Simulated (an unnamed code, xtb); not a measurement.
**Relative energy of two isomers of C4H7NSi**

We compare X, `N#C[C@@H]1C[C@H]1[SiH3]`, a singlet, with Y, `N#CC1([SiH3])CC1`, a singlet. Both are isolated molecules in the gas phase, relaxed with PBE-D3(BJ)/def2-SVP.

X (Å):

```xyz
13

C    -2.0228    2.0028    1.4014
C    -1.9727    0.9116    0.4605
C    -2.7461   -0.3658    0.7351
C    -1.2405   -0.3817    0.8479
N    -2.0588    2.8868    2.1717
Si   -0.1611   -1.2457   -0.4323
H    -1.9029    1.2370   -0.5922
H    -3.3352   -0.4091    1.6636
H    -3.2229   -0.8456   -0.1346
H    -0.8510   -0.3826    1.8804
H     1.2088   -0.6286   -0.4785
H    -0.0343   -2.7096   -0.1119
H    -0.8261   -1.0874   -1.7745
```

Y (Å):

```tsv
atom	x (Å)	y (Å)	z (Å)
C	-2.6418	1.2004	-0.0821
C	-1.7319	0.1548	0.3100
C	-1.1604	-0.7474	-0.7935
C	-2.1942	-1.2992	0.1357
N	-3.3683	2.0768	-0.3710
Si	-0.6279	0.5862	1.7958
H	0.2263	1.7796	1.4796
H	-1.4712	0.8655	3.0060
H	0.2427	-0.6161	2.0443
H	-0.1141	-1.0728	-0.6792
H	-1.4571	-0.5101	-1.8263
H	-3.2156	-1.4486	-0.2457
H	-1.8836	-2.0174	0.9112
```

Q: Which of the two would you expect CCSD(T)/def2-SVP + ΔMP2/def2-TZVPP electronic energies to favour?

A: Too close to call at this level: CCSD(T)/def2-SVP + ΔMP2/def2-TZVPP gives E(Y) − E(X) = −0.93 kcal/mol.

Level by level:

```csv
level,geometry,E(Y) − E(X) (kcal/mol),departure from the last row (kcal/mol),"job, with rough time for the two"
GFN2-xTB,GFN2-xTB,−1.76,−0.83,optimisation
HF/STO-3G,GFN2-xTB,−0.33,+0.60,"single point, 0.68 s"
r2SCAN-D4/def2-SVP,GFN2-xTB,−0.74,+0.19,"single point, 4.9 s"
PBE-D3(BJ)/def2-SVP,PBE-D3(BJ)/def2-SVP,−0.59,+0.34,"optimisation, 26 s"
HF/def2-SVP,PBE-D3(BJ)/def2-SVP,−0.25,+0.68,part of the CCSD(T) run
MP2/def2-SVP,PBE-D3(BJ)/def2-SVP,−1.31,−0.38,part of the CCSD(T) run
CCSD(T)/def2-SVP,PBE-D3(BJ)/def2-SVP,−1.00,−0.06,single point
CCSD(T)/def2-SVP + ΔMP2/def2-TZVPP,PBE-D3(BJ)/def2-SVP,−0.93,,"single point, 62 s"
```

As drawn, both hold the same kinds of bond in the same numbers.

The largest departure from CCSD(T)/def2-SVP + ΔMP2/def2-TZVPP is that of GFN2-xTB, 0.83 kcal/mol. The last row adds to CCSD(T) the change of the MP2 difference between the two basis sets, here +0.06 kcal/mol.

With thermal terms from frequencies at re-optimised GFN2-xTB minima (ideal gas, soft modes damped towards free rotors, one conformer each, 298.15 K, 1 atm): the zero-point term adds +0.05 kcal/mol; ΔH is −0.84 and ΔG −0.78 kcal/mol.

The correlated steps freeze 10 core orbitals. Mirror images aren't counted in ΔG. Programs: unnamed code, xtb 6.7.1; the last row on 2 threads of Intel(R) Xeon(R) Platinum 8375C CPU @ 2.90GHz (Ice Lake) on a shared host.
